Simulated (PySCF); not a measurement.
PySCF job for C4H8O2, SMILES C1C(O)(CO)C1, PBE/def2-TZVP. Geometry: B3LYP-D3(BJ)/def2-SVP. Other conformers were not sampled.

```python
import numpy as np
from pyscf import gto, scf, dft, lo
from pyscf.data import radii
from pyscf.prop.polarizability import rks as pol

mol = gto.M(
    atom='''
    O     1.89807582   -0.24016063    0.87496928
    C     1.19306877   -0.13766052   -0.34624942
    C    -0.28090594    0.12801898   -0.12171166
    O    -0.50594259    1.24081378    0.70643491
    C    -1.26650601   -1.00685611   -0.05666783
    C    -1.25082756   -0.06237592   -1.24310136
    H     1.91000560    0.64670221    1.25914041
    H     1.60829003    0.66874655   -0.98367128
    H     1.32910643   -1.08833093   -0.88486401
    H    -0.43045039    0.92979222    1.61898557
    H    -0.89647004   -2.02735379   -0.19033343
    H    -2.09563184   -0.90599917    0.64918986
    H    -2.05571679    0.67343240   -1.31010879
    H    -0.87517451   -0.42897341   -2.20319041
    ''',
    basis='def2-TZVP',
    charge=0,
    spin=0,
    max_memory=1600,
    verbose=4,
)
mf = dft.RKS(mol, xc='pbe').density_fit(auxbasis='def2-universal-jkfit')
mf.grids.level = 3
mf.conv_tol = 1e-10
mf.max_cycle = 100
mf.kernel()
mf.analyze()

# [left out here: the lines that compute and print the populations, bond orders and multipoles]
```

Program output:

```
PySCF version 2.14.0

[INPUT] verbose = 4
[INPUT] num. atoms = 14
[INPUT] num. electrons = 48
[INPUT] charge = 0
[INPUT] spin (= nelec alpha-beta = 2S) = 0
[INPUT] symmetry False subgroup None
[INPUT] Mole.unit = angstrom
[INPUT] Symbol           X                Y                Z      unit          X                Y                Z       unit  Magmom
[INPUT]  1 O      1.898075820000  -0.240160630000   0.874969280000 AA    3.586843463459  -0.453837816603   1.653452306608 Bohr   0.0
[INPUT]  2 C      1.193068770000  -0.137660520000  -0.346249420000 AA    2.254573223072  -0.260140680965  -0.654316574590 Bohr   0.0
[INPUT]  3 C     -0.280905940000   0.128018980000  -0.121711660000 AA   -0.530835293364   0.241920810946  -0.230001703566 Bohr   0.0
[INPUT]  4 O     -0.505942590000   1.240813780000   0.706434910000 AA   -0.956092929853   2.344798215786   1.334968504732 Bohr   0.0
[INPUT]  5 C     -1.266506010000  -1.006856110000  -0.056667830000 AA   -2.393349494016  -1.902682294745  -0.107086678773 Bohr   0.0
[INPUT]  6 C     -1.250827560000  -0.062375920000  -1.243101360000 AA   -2.363721517458  -0.117873405568  -2.349121115474 Bohr   0.0
[INPUT]  7 H      1.910005600000   0.646702210000   1.259140410000 AA    3.609387480386   1.222090061051   2.379430527273 Bohr   0.0
[INPUT]  8 H      1.608290030000   0.668746550000  -0.983671280000 AA    3.039227685569   1.263747826248  -1.858869315800 Bohr   0.0
[INPUT]  9 H      1.329106430000  -1.088330930000  -0.884864010000 AA    2.511647143098  -2.056647390593  -1.672150636384 Bohr   0.0
[INPUT] 10 H     -0.430450390000   0.929792220000   1.618985570000 AA   -0.813433347312   1.757052648551   3.059439326923 Bohr   0.0
[INPUT] 11 H     -0.896470040000  -2.027353790000  -0.190333430000 AA   -1.694082854478  -3.831143420699  -0.359678055049 Bohr   0.0
[INPUT] 12 H     -2.095631840000  -0.905999170000   0.649189860000 AA   -3.960170235518  -1.712090300383   1.226791038245 Bohr   0.0
[INPUT] 13 H     -2.055716790000   0.673432400000  -1.310108790000 AA   -3.884741722770   1.272602799409  -2.475746806485 Bohr   0.0
[INPUT] 14 H     -0.875174510000  -0.428973410000  -2.203190410000 AA   -1.653840135100  -0.810642259621  -4.163426475168 Bohr   0.0

nuclear repulsion = 251.990641035463
number of shells = 98
number of NR pGTOs = 340
number of NR cGTOs = 234
basis = def2-TZVP
ecp = {}


[settings echo left out]
init E= -307.944813903807
  HOMO = -0.322191718803201  LUMO = -0.0342286953594524  gap/eV = 7.83587
cycle= 1 E= -307.202192860518  delta_E= 0.743  |g|= 1.01  |ddm|= 2.78
  HOMO = -0.0784906114421027  LUMO = 0.035905145973763  gap/eV = 3.11287
cycle= 2 E= -306.654790191807  delta_E= 0.547  |g|= 1.96  |ddm|= 9.16
  HOMO = -0.222619411800084  LUMO = -0.00840694957369337  gap/eV = 5.82902
cycle= 3 E= -307.388101504146  delta_E= -0.733  |g|= 0.188  |ddm|= 8.07
  HOMO = -0.227042901858685  LUMO = -0.00423192088819846  gap/eV = 6.06300
cycle= 4 E= -307.39370584268  delta_E= -0.0056  |g|= 0.096  |ddm|= 0.261
  HOMO = -0.223154755418521  LUMO = -0.00386994317210565  gap/eV = 5.96704
cycle= 5 E= -307.395889408207  delta_E= -0.00218  |g|= 0.0145  |ddm|= 0.0944
  HOMO = -0.22310357876934  LUMO = -0.00419827428070718  gap/eV = 5.95672
cycle= 6 E= -307.39593055018  delta_E= -4.11e-05  |g|= 0.00535  |ddm|= 0.021
  HOMO = -0.223280310685774  LUMO = -0.00426925187059979  gap/eV = 5.95959
cycle= 7 E= -307.39593689661  delta_E= -6.35e-06  |g|= 0.00116  |ddm|= 0.00534
  HOMO = -0.223247883172063  LUMO = -0.00422773632791618  gap/eV = 5.95984
cycle= 8 E= -307.395937135125  delta_E= -2.39e-07  |g|= 0.000441  |ddm|= 0.00175
  HOMO = -0.223273427784011  LUMO = -0.00424900050457921  gap/eV = 5.95996
cycle= 9 E= -307.395937170515  delta_E= -3.54e-08  |g|= 0.000195  |ddm|= 0.000727
  HOMO = -0.223276605138414  LUMO = -0.00425080436033909  gap/eV = 5.96000
cycle= 10 E= -307.39593717806  delta_E= -7.55e-09  |g|= 3.06e-05  |ddm|= 0.00033
  HOMO = -0.223274694020562  LUMO = -0.00424925463073933  gap/eV = 5.95999
cycle= 11 E= -307.395937178159  delta_E= -9.85e-11  |g|= 2.24e-05  |ddm|= 7.71e-05
  HOMO = -0.223275702463721  LUMO = -0.00424967138202703  gap/eV = 5.96000
cycle= 12 E= -307.395937178261  delta_E= -1.03e-10  |g|= 3.67e-06  |ddm|= 2.76e-05
  HOMO = -0.223275428000108  LUMO = -0.00424966741055499  gap/eV = 5.95999
cycle= 13 E= -307.395937178264  delta_E= -2.84e-12  |g|= 6.78e-07  |ddm|= 5.71e-06
  HOMO = -0.223275413986001  LUMO = -0.00424962977118781  gap/eV = 5.96000
Extra cycle  E= -307.395937178264  delta_E= 3.41e-13  |g|= 1.21e-06  |ddm|= 2.15e-06
converged SCF energy = -307.395937178264
**** SCF Summaries ****
Total Energy =                        -307.395937178263921
Nuclear Repulsion Energy =             251.990641035463085
One-electron Energy =                 -917.700636921292016
Two-electron Energy =                  358.314058707564925
Two-electron Coulomb Energy =          399.850643484005843
DFT Exchange-Correlation Energy =      -41.536584776440932
[...]
pop of  2 C 4dz^2         0.00018
pop of  2 C 4dxz          0.00036
pop of  2 C 4dx2-y2       0.00053
pop of  2 C 4f-3          0.00040
pop of  2 C 4f-2          0.00036
pop of  2 C 4f-1          0.00030
pop of  2 C 4f+0          0.00023
pop of  2 C 4f+1          0.00027
pop of  2 C 4f+2          0.00056
pop of  2 C 4f+3          0.00036
pop of  3 O 1s            1.99993
pop of  3 O 2s            1.64197
pop of  3 O 3s            0.00509
pop of  3 O 4s            0.00067
pop of  3 O 5s            0.00005
pop of  3 O 2px           1.90770
pop of  3 O 2py           1.60006
pop of  3 O 2pz           1.33159
pop of  3 O 3px           0.00842
pop of  3 O 3py           0.00323
pop of  3 O 3pz           0.00588
pop of  3 O 4px           0.00014
pop of  3 O 4py           0.00020
pop of  3 O 4pz           0.00024
pop of  3 O 3dxy          0.00215
pop of  3 O 3dyz          0.00349
pop of  3 O 3dz^2         0.00201
pop of  3 O 3dxz          0.00057
pop of  3 O 3dx2-y2       0.00290
pop of  3 O 4dxy          0.00018
pop of  3 O 4dyz          0.00015
pop of  3 O 4dz^2         0.00008
pop of  3 O 4dxz          0.00007
pop of  3 O 4dx2-y2       0.00021
pop of  3 O 4f-3          0.00007
pop of  3 O 4f-2          0.00002
pop of  3 O 4f-1          0.00023
pop of  3 O 4f+0          0.00038
pop of  3 O 4f+1          0.00010
pop of  3 O 4f+2          0.00007
pop of  3 O 4f+3          0.00006
pop of  4 C 1s            1.99985
pop of  4 C 2s            1.00558
pop of  4 C 3s            0.00270
pop of  4 C 4s            0.00098
pop of  4 C 5s            0.00008
pop of  4 C 2px           1.11323
pop of  4 C 2py           1.03011
pop of  4 C 2pz           1.09408
pop of  4 C 3px           0.00287
pop of  4 C 3py           0.00461
pop of  4 C 3pz           0.00268
pop of  4 C 4px           0.00067
pop of  4 C 4py           0.00041
pop of  4 C 4pz           0.00040
pop of  4 C 3dxy          0.00210
pop of  4 C 3dyz          0.00222
pop of  4 C 3dz^2         0.00057
pop of  4 C 3dxz          0.00119
pop of  4 C 3dx2-y2       0.00086
pop of  4 C 4dxy          0.00024
pop of  4 C 4dyz          0.00025
pop of  4 C 4dz^2         0.00021
pop of  4 C 4dxz          0.00024
pop of  4 C 4dx2-y2       0.00040
pop of  4 C 4f-3          0.00024
pop of  4 C 4f-2          0.00016
pop of  4 C 4f-1          0.00026
pop of  4 C 4f+0          0.00017
pop of  4 C 4f+1          0.00036
pop of  4 C 4f+2          0.00059
pop of  4 C 4f+3          0.00057
pop of  5 C 1s            1.99985
pop of  5 C 2s            1.00028
pop of  5 C 3s            0.00262
pop of  5 C 4s            0.00112
pop of  5 C 5s            0.00010
pop of  5 C 2px           1.11226
pop of  5 C 2py           1.11700
pop of  5 C 2pz           0.99895
pop of  5 C 3px           0.00265
pop of  5 C 3py           0.00268
pop of  5 C 3pz           0.00460
pop of  5 C 4px           0.00059
pop of  5 C 4py           0.00040
pop of  5 C 4pz           0.00035
pop of  5 C 3dxy          0.00127
pop of  5 C 3dyz          0.00151
pop of  5 C 3dz^2         0.00165
pop of  5 C 3dxz          0.00199
pop of  5 C 3dx2-y2       0.00038
pop of  5 C 4dxy          0.00026
pop of  5 C 4dyz          0.00035
pop of  5 C 4dz^2         0.00036
pop of  5 C 4dxz          0.00022
pop of  5 C 4dx2-y2       0.00014
pop of  5 C 4f-3          0.00036
pop of  5 C 4f-2          0.00025
pop of  5 C 4f-1          0.00057
pop of  5 C 4f+0          0.00029
pop of  5 C 4f+1          0.00067
pop of  5 C 4f+2          0.00003
pop of  5 C 4f+3          0.00022
pop of  6 H 1s            0.65121
pop of  6 H 2s            0.00810
pop of  6 H 3s            0.00615
pop of  6 H 2px           0.00208
pop of  6 H 2py           0.00096
pop of  6 H 2pz           0.00106
pop of  7 H 1s            0.89527
pop of  7 H 2s            0.00466
pop of  7 H 3s            0.00273
pop of  7 H 2px           0.00033
pop of  7 H 2py           0.00047
pop of  7 H 2pz           0.00038
pop of  8 H 1s            0.87389
pop of  8 H 2s            0.00418
pop of  8 H 3s            0.00264
pop of  8 H 2px           0.00018
pop of  8 H 2py           0.00061
pop of  8 H 2pz           0.00022
pop of  9 H 1s            0.64614
pop of  9 H 2s            0.00759
pop of  9 H 3s            0.00622
pop of  9 H 2px           0.00227
pop of  9 H 2py           0.00103
pop of  9 H 2pz           0.00066
pop of  10 H 1s           0.86889
pop of  10 H 2s           0.00408
pop of  10 H 3s           0.00256
pop of  10 H 2px          0.00022
pop of  10 H 2py          0.00058
pop of  10 H 2pz          0.00018
pop of  11 H 1s           0.86656
pop of  11 H 2s           0.00465
pop of  11 H 3s           0.00264
pop of  11 H 2px          0.00045
pop of  11 H 2py          0.00018
pop of  11 H 2pz          0.00037
pop of  12 H 1s           0.85710
pop of  12 H 2s           0.00503
pop of  12 H 3s           0.00277
pop of  12 H 2px          0.00038
pop of  12 H 2py          0.00039
pop of  12 H 2pz          0.00017
pop of  13 H 1s           0.87044
pop of  13 H 2s           0.00406
pop of  13 H 3s           0.00253
pop of  13 H 2px          0.00022
pop of  13 H 2py          0.00021
pop of  13 H 2pz          0.00056
 [note: PySCF takes these on meta-Lowdin orbitals]
 ** Mulliken atomic charges  **
charge of    0O =     -0.52381
charge of    1C =     -0.02127
charge of    2C =      0.20014
charge of    3O =     -0.51792
charge of    4C =     -0.26888
charge of    5C =     -0.25400
charge of    6H =      0.33043
charge of    7H =      0.09616
charge of    8H =      0.11828
charge of    9H =      0.33608
charge of   10H =      0.12349
charge of   11H =      0.12516
charge of   12H =      0.13416
charge of   13H =      0.12197
Dipole moment(X, Y, Z, Debye): -0.48087, -0.00592,  0.09542
Mulliken charges [-0.4152 -0.0508  0.1783 -0.4263 -0.2879 -0.2177  0.287   0.09    0.0936
  0.3035  0.1066  0.1171  0.1089  0.1127] spin [0. 0. 0. 0. 0. 0. 0. 0. 0. 0. 0. 0. 0. 0.]
lowdin charges [-0.0196 -0.3348 -0.4091  0.0402 -0.2162 -0.204   0.1658  0.1229  0.1362
  0.175   0.1341  0.1346  0.1397  0.1351] spin [0. 0. 0. 0. 0. 0. 0. 0. 0. 0. 0. 0. 0. 0.]
meta_lowdin charges [-0.5238 -0.0213  0.2001 -0.5179 -0.2689 -0.254   0.3304  0.0962  0.1183
  0.3361  0.1235  0.1252  0.1342  0.122 ] spin [0. 0. 0. 0. 0. 0. 0. 0. 0. 0. 0. 0. 0. 0.]
IAO charges [-0.5476 -0.073   0.1917 -0.5373 -0.3225 -0.3088  0.3493  0.1243  0.1473
  0.3553  0.152   0.1547  0.1643  0.1503] spin [0. 0. 0. 0. 0. 0. 0. 0. 0. 0. 0. 0. 0. 0.]
bond order O1-C2: Mayer 1.055, Wiberg (Lowdin) 1.601
bond order O1-C3: Mayer 0.013, Wiberg (Lowdin) 0.132
bond order C2-C3: Mayer 0.977, Wiberg (Lowdin) 1.170
bond order C2-O4: Mayer -0.025, Wiberg (Lowdin) 0.124
bond order C3-O4: Mayer 1.107, Wiberg (Lowdin) 1.538
bond order C2-C5: Mayer 0.019, Wiberg (Lowdin) 0.131
bond order C3-C5: Mayer 0.937, Wiberg (Lowdin) 1.197
bond order O4-C5: Mayer 0.032, Wiberg (Lowdin) 0.109
bond order C2-C6: Mayer 0.020, Wiberg (Lowdin) 0.136
bond order C3-C6: Mayer 0.890, Wiberg (Lowdin) 1.205
bond order O4-C6: Mayer -0.070, Wiberg (Lowdin) 0.102
bond order C5-C6: Mayer 1.011, Wiberg (Lowdin) 1.263
bond order O1-H7: Mayer 0.893, Wiberg (Lowdin) 1.017
bond order C2-H7: Mayer 0.011, Wiberg (Lowdin) 0.103
bond order C2-H8: Mayer 0.956, Wiberg (Lowdin) 0.866
bond order C2-H9: Mayer 0.931, Wiberg (Lowdin) 0.861
bond order C3-H10: Mayer 0.005, Wiberg (Lowdin) 0.100
bond order O4-H10: Mayer 0.890, Wiberg (Lowdin) 1.007
bond order C5-H11: Mayer 0.939, Wiberg (Lowdin) 0.868
bond order C5-H12: Mayer 0.952, Wiberg (Lowdin) 0.866
bond order C6-H13: Mayer 0.937, Wiberg (Lowdin) 0.861
bond order C6-H14: Mayer 0.953, Wiberg (Lowdin) 0.866
dipole / D [-0.4809 -0.0059  0.0954] traceless quadrupole (Buckingham) / D A [[-3.3507  4.6225 -2.2113]
 [ 4.6225 -2.4127  3.8195]
 [-2.2113  3.8195  5.7633]]
ESP charges [-0.5495 -0.1331  0.3753 -0.5601 -0.4538 -0.3199  0.3894  0.0768  0.1634
  0.3718  0.1772  0.1735  0.1718  0.1171]
Isotropic polarizability 57.1408457228
Polarizability anisotropy 5.53699432523
 [note: both in bohr^3. This anisotropy is taken from the diagonal elements alone, so it depends on the orientation; the off-diagonal elements (xy 2.23, xz 3.10, yz 1.22) make the rotation-invariant anisotropy larger]
```

Self-consistency was reached.
